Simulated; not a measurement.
Two structures of C2H7ClZn, closed shell, reached by relaxing down either side of one saddle point (PBE0-D4/def2-TZVP). Energies are electronic, without zero-point energy. Basis: def2-TZVPP and def2-QZVPP; cores frozen in the correlated methods. The 3s and 3p shells of Cu and Zn are frozen; filled d shells are correlated. Extrapolation: Hartree–Fock as exp(−7.88 √X), correlation as X^−2.97. First:

Zn1  (0.230, -0.359, -0.317)
C2  (1.524, 0.949, 0.336)
C3  (-0.995, -1.696, -1.007)
H4  (-0.595, 1.884, 1.520)
Cl5  (-1.809, 1.469, 1.500)
H6  (2.526, 0.744, -0.051)
H7  (1.264, 1.965, 0.022)
H8  (1.596, 0.934, 1.429)
H9  (-1.779, -1.227, -1.608)
H10  (-0.482, -2.429, -1.635)
H11  (-1.481, -2.233, -0.189)
(Å)

Second:

Zn1  (-1.664, -0.066, 0.081)
C2  (1.529, 1.154, 0.565)
C3  (-0.985, -1.600, -0.865)
H4  (0.701, 1.736, 0.969)
Cl5  (-2.462, 1.595, 1.110)
H6  (1.430, 1.067, -0.517)
H7  (2.467, 1.658, 0.797)
H8  (1.539, 0.160, 1.013)
H9  (-1.400, -1.639, -1.874)
H10  (0.102, -1.546, -0.936)
H11  (-1.256, -2.519, -0.343)
(Å)

**Question.** Which bonds change from the first to the second?

**Answer.** C₂H₆Zn ([CH3][Zn][CH3]) + HCl → CH₃ClZn ([CH3][Zn][Cl]) + CH₄; bonds formed: Zn1–Cl5, C2–H4; bonds broken: Zn1–C2, H4–Cl5.

**Question.** Give the saddle point's structure and its height above each. (An estimate is asked for; the value comes from the calculation.)

**Answer.** Computed: 0.493 eV above the first and 2.218 eV above the second (CCSD(T) at an estimated basis limit (MP2 extrapolated from triple and quadruple zeta, plus CCSD(T) − MP2 in triple zeta)).
```
11
angstrom
Zn -0.1867 -0.1670 -0.0842
C 1.3434 1.0711 0.5285
C -1.0206 -1.7002 -0.9211
H -0.1262 1.4645 0.8679
Cl -1.5880 1.6765 1.0983
H 1.8316 1.2704 -0.4298
H 1.3864 2.0146 1.0840
H 1.9486 0.3635 1.1027
H -1.7205 -1.3646 -1.6891
H -0.2859 -2.3620 -1.3824
H -1.5819 -2.2667 -0.1750
```

T1 diagnostic: at most 0.013. The end structure is not quite a true minimum (one mode of 30i cm⁻¹).

Hydrogen chloride, the by-product of chloride precursors, can attack films and sites by steps of this kind.

Labels in which every atom is bracketed show which atoms are joined, not bond orders.

For scale, one of the runs: CCSD(T)/def2-TZVPP, 266 basis functions, launched by `dft run in.yaml --threads 8 --pin off --events-out ev --progress --plain --max-ram 19148MiB`. The run took 2.2 min on 8 CPU threads of an Arm Neoverse V1 (shared host), with 6.5 GiB of host memory at its peak.
